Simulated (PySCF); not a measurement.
H$_{4}$AlFO$_{2}$Si, singlet, geometry from GFN2-xTB (such geometries of metal compounds can be far from the true shape).

PySCF was given this input:
```python
from pyscf import gto, scf, dft, solvent

mol = gto.M(
    atom='''
Si   -1.468325    0.064231   -0.102279
F    -1.781279   -1.365417   -0.802784
Al    0.903171    0.276965    0.210098
O     1.291033    1.682144    0.984751
O     1.878605   -0.931230   -0.344106
H    -2.144332    0.979430   -1.034484
H    -2.329881   -0.020731    1.086846
H     1.566835    2.473077    1.425781
H     2.397108   -1.650122   -0.677606
''',
    basis='6-31g',
    charge=0,
    spin=0,
    verbose=4,
)

mf = dft.RKS(mol)
mf.xc = 'pbe'
mf = mf.PCM()
mf.with_solvent.method = 'SS(V)PE'
mf.with_solvent.eps = 32.613
mf.kernel()
```

Problem. What does this run give for the dipole moment, nuclear repulsion energy, HOMO-LUMO gap, total energy, number of basis functions, Mulliken (on the basis functions themselves) charges in atom order?

Solution. 
| Property | Value |
|---|---|
| dipole moment | 3.93 D |
| nuclear repulsion energy | 275.6847 Eh |
| HOMO-LUMO gap | 5.39 eV |
| total energy | -784.0655 Eh |
| number of basis functions | 61 |
| Mulliken (on the basis functions themselves) charges in atom order | Si1 0.46, F2 -0.47, Al3 1.11, O4 -0.88, O5 -0.88, H6 -0.10, H7 -0.10, H8 0.43, H9 0.43 |
